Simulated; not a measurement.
Results of a calculation; reference values are marked as such.
Effect of the nuclear size on neutral moscovium, [Rn] 5f14 6d10 7s2 7p3. Code: a radial shooting solver on a logarithmic mesh with Libxc functionals. Model: Dirac Kohn-Sham, LDA (Slater exchange, Perdew-Wang correlation), spin-unpolarised, spherical densities, finite nucleus; open shells fill j = l - 1/2 first; Fermi nuclear charge, rms radius 6.1 fm. The rms radius is varied about that value; shifts are against it.

| rms radius (fm) | total energy shift (eV) | density at nucleus (e/bohr^3) | 1s1/2 shift (meV) | 2s1/2 shift (meV) | 6s1/2 shift (meV) | 6p1/2 shift (meV) | 7s1/2 shift (meV) | 7p1/2 shift (meV) | 7p3/2 shift (meV) |
|---|---|---|---|---|---|---|---|---|---|
| 5.4749 | -712 | 5.113e+07 | -249000 | -55200 | -297 | -45.9 | -39.6 | -1.56 | 2.62 |
| 5.658 | -505 | 4.948e+07 | -177000 | -39100 | -210 | -32.6 | -28.1 | -1.11 | 1.86 |
| 6.1036 | 0 | 4.587e+07 | 0.000 | 0.000 | 0.000 | 0.000 | 0.000 | 0.000 | 0.000 |
| 6.5858 | 547 | 4.252e+07 | 191000 | 42300 | 227 | 35.5 | 30.3 | 1.21 | -2.02 |
| 6.8543 | 851 | 4.086e+07 | 298000 | 65800 | 353 | 55.3 | 47.1 | 1.90 | -3.15 |

Slopes of the eigenvalues against <r^2> in GHz/fm^2, as finite differences over the two radii next to the reference (eigenvalue slopes, not the field-shift constants of lines): 1s1/2 7830000, 2s1/2 1730000, 6s1/2 9310, 6p1/2 1450, 7s1/2 1240, 7p1/2 49.5, 7p3/2 -82.6.

Run times: 5 timed runs behind this took 0.31 s of wall time each, on one thread (processor not recorded).
